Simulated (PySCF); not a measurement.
**AsH5Se2N(+)**

The system: AsH5Se2N(+), a small molecule (built as: end group NH3+); charge +1, singlet. The structure, one conformer, was relaxed in the gas phase by PBE0-D3(BJ)/def2-SVP. No frequency run checks that it is a minimum.

SMILES: [NH3+][As]([SeH])[SeH]

```csv
atom,x (Å),y (Å),z (Å)
Se1,-0.791,1.072,-1.870
As2,0.214,-0.861,-1.021
Se3,2.287,-0.198,-0.166
N4,-0.811,-0.856,0.836
H5,0.032,2.046,-1.131
H6,1.982,1.237,-0.031
H7,-0.758,0.055,1.303
H8,-0.411,-1.558,1.470
H9,-1.804,-1.080,0.700
```

Shieldings: GIAO PBE0/pcSseg-2. Shifts are against computed references at the same level: H TMS (σ 31.24 ppm). Core levels by delta-SCF with SCAN, pcX-2 on the ionised atom and pcseg-1 elsewhere, spin-free X2C; from the vacuum level, for chosen atoms.

Problem. Give the NMR and core-level values of the distinct atoms.

Solution. 
```tsv
atoms	bonded to	σ (ppm)	δ (ppm)	core level (eV)
Se1	1 As + 1 H	1391.1	-	-
As2	1 N + 2 Se	641.8	-	-
Se3	1 As + 1 H	1394.9	-	-
N4	1 As + 3 H	185.1	-	1s 412.23
H5	1 Se	27.02	4.22	-
H6	1 Se	27.03	4.21	-
H7 H8 H9	1 N	27.89	3.36	-
```

Values are those of this one static structure, with the three H of a rotating XH3 group averaged; atoms that internal rotation interchanges would show their mean in an NMR spectrum.

Problem. By CAM-B3LYP/def2-SVPD (TDDFT singlets, Tamm-Dancoff triplets, ionisation by delta-SCF), where does absorption start, and what does vertical ionisation take?

Solution. The lowest singlet lies at 4.15 eV (f 0.001), the strongest of the first 6 at 4.75 eV (f 0.033), the lowest triplet at 3.73 eV; vertical ionisation takes 13.84 eV.

Shieldings and excitations lack spin-orbit coupling, which matters at and next to atoms heavier than Zn.

The 3 runs behind this took 3.7 min in all, one thread each of Arm Neoverse V1 on a shared host, launched as `OMP_NUM_THREADS=1 python cluster_run.py task.json out`.
